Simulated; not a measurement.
One start relaxed at several levels (unnamed code in def2-TZVP with def2 ECPs; r2SCAN unrestricted, B3LYP (VWN5) unrestricted, PBE0 unrestricted): RuF4, multiplicity 1.

```xyz
5

Ru    -0.0211     0.0076    -0.0568
F      2.0732     0.0078     0.0134
F     -0.0347     1.9894     0.0291
F     -2.0324     0.0458     0.0417
F      0.0150    -2.0506    -0.0274
```
Charge 0, spin multiplicity 1.

Bonds are judged by distance (1.2 times the sum of covalent radii, 1.32 for bridging hydrogen, 1.5 where pieces are held stiffly; atoms across a flat four-ring of two O, N, S or halogen bridges, and doubly bridged s-block atoms, are not joined).

The multiplicity alone is fixed; the levels may sit in different spatial states.

```
level         first stationary point  lowering from it (kcal/mol)            final structure  point group  F–Ru bonds (Å)  lowest mode (cm⁻¹)  rough cost (core-s, shared machine)
------------  ----------------------  ---------------------------  -------------------------  -----------  --------------  ------------------  -----------------------------------
r2SCAN                       minimum                          0.0  same bonds, square planar          D4h           1.826                  82                                  300
B3LYP (VWN5)                 minimum                          0.0  same bonds, square planar          D4h           1.831                  65                                  300
PBE0                         minimum                          0.0  same bonds, square planar          D4h           1.816                  60                                  300
```

Spin–orbit coupling is left out, which matters for heavy atoms.
r2SCAN: At this level the state lies 22.8 kcal/mol above the end found at multiplicity 5.
r2SCAN: With <S²> = 1.59, this M_S = 0 solution mixes singlet and higher spin states and is not a pure singlet.
B3LYP (VWN5): At this level the state lies 20.9 kcal/mol above the end found at multiplicity 5.
B3LYP (VWN5): With <S²> = 1.64, this M_S = 0 solution mixes singlet and higher spin states and is not a pure singlet.
PBE0: At this level the state lies 24.2 kcal/mol above the end found at multiplicity 5.
PBE0: With <S²> = 1.67, this M_S = 0 solution mixes singlet and higher spin states and is not a pure singlet.
